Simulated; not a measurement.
Ideal-gas functions of `F[SiH2][AlH][Cl]` at 298.15 K and 1 bar, from a frequency run at PBE0-D4/def2-TZVP.

Molar mass 112.54 g/mol, point group Cs (symmetry number 1), electronic degeneracy 1, moments of inertia 80.515, 333.141, 407.858 u Å². Harmonic wavenumbers (cm⁻¹, unscaled): 32, 71, 220, 325, 356, 491, 534, 639, 735, 843, 880, 937, 1941, 2192, 2199.

Use S(trans) = R[1.5 ln M + 2.5 ln T − 1.1517]; rotational temperatures θ = 24.2544 K / I; S(rot) = R[ln(√π/σ · √(T³/θAθBθC)) + 1.5]; for each mode x = 1.438777 ν̃/T, S = R[x/(eˣ − 1) − ln(1 − e⁻ˣ)] and H = RT x/(eˣ − 1); 1 cm⁻¹ = 0.0119627 kJ/mol; R = 8.31446 J/(mol·K).

Problem. By hand: the entropy, in J/(mol·K).

Solution. Translation 167.8. Rotation: θ = 0.3012, 0.0728, 0.0595 K, giving 115.9. Vibration, mode by mode: 23.85, 17.26, 8.20, 5.38, 4.77, 2.85, 2.42, 1.62, 1.12, 0.73, 0.63, 0.50, 0.01, 0.00, 0.00, in all 69.3. Electronic 0.0. Sum 353.0 J/(mol·K).

Problem. By hand: H − E and G − E in kJ/mol, counted from the electronic energy.

Solution. Zero-point energy ½ × 12395 × 0.0119627 = 74.1; thermal vibration 9.9; translation, rotation and pV give 4 RT = 9.9. H − E = 93.9 kJ/mol, and G − E = 93.9 − 298.15 × 353.0/1000 = -11.3 kJ/mol.

Vibration gives 20 % of the entropy, 41.1 J/(mol·K) of it from the modes under 150 cm⁻¹: soft modes count most, and the harmonic formula is weakest for them. The sum counts one conformer and one mirror image; others add a mixing term.

Wall-clock times of runs on this molecule (7 atoms): PBE0-D4/def2-TZVP relaxation, 46 s; PBE0-D4/def2-TZVP vibrational analysis, 51 s. They ran on 2 threads of Intel Xeon 6975P-C. The hosts were shared, and the program was a development build.
